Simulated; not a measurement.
The gradient vanishes at this geometry of [H5OSi2]+.

```xyz
8

Si     1.6136    -0.6779     0.7444
O      0.2352    -0.0725     0.0912
Si    -1.3794     0.3486    -0.1835
H      2.2373    -1.4306    -0.4449
H      2.5065     0.5838     0.7418
H     -1.3347     1.7287    -0.7133
H     -1.7267    -0.6112    -1.2819
H     -2.1518     0.1312     1.0461
```
Charge +1, spin multiplicity 3.

**Question.** Minimum or saddle, according to B3LYP (VWN5)/def2-TZVP, unrestricted as run?

**Answer.** Minimum. Modes (cm⁻¹): 50, 105, 148, 355, 463, 479, 612, 624, 688, 788, 835, 931, 989, 1734, 1801, 2077, 2205, 2303. At this level the state lies 76.7 kcal/mol above the end found at multiplicity 1. At this point <S²> = 2.01.
